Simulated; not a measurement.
# C2HGaSi: where a starting geometry ends

The starting geometry of this gas-phase triplet was optimised with GFN2-xTB as a singlet.

```xyz
5

C    -0.1760   -1.1502   -0.3088
C     0.3793    0.0102   -0.2793
Ga   -1.9313   -0.1846    0.5865
Si    0.0197    1.7138    0.2405
H     0.2252   -2.0891   -0.6660
```

Problem. Predict what it relaxes into with B3LYP-D3(BJ)/def2-SVP.

Solution. A bond breaks, giving a structure given below by its coordinates. Contacts that open: C1–Ga3 (2.19 → 3.25 Å).

The energy falls by 0.58 eV over 12 steps:

```csv
step,E − E(last) (eV)
1,0.582
2,0.474
3,0.380
5,0.115
6,0.050
7,0.035
8,0.003
10,0.000
11,0.000
12,0.000
```

Final geometry (Å):

```yaml
atoms:
  - { symbol: C, position_ang: [0.2685, -1.2967, -0.5097] }
  - { symbol: C, position_ang: [0.1411, -0.1044, -0.2013] }
  - { symbol: Ga, position_ang: [-2.2073, 0.3542, 0.7950] }
  - { symbol: Si, position_ang: [-0.0994, 1.6718, 0.2765] }
  - { symbol: H, position_ang: [0.4140, -2.3248, -0.7878] }
```

Frequencies at the end are all real (lowest 66 cm⁻¹). Open shells are spin-unrestricted. The triplet needn't be the ground state. Run with an electronic-structure code, 73 s on 1 thread of Arm Neoverse V1, with other jobs on the host.
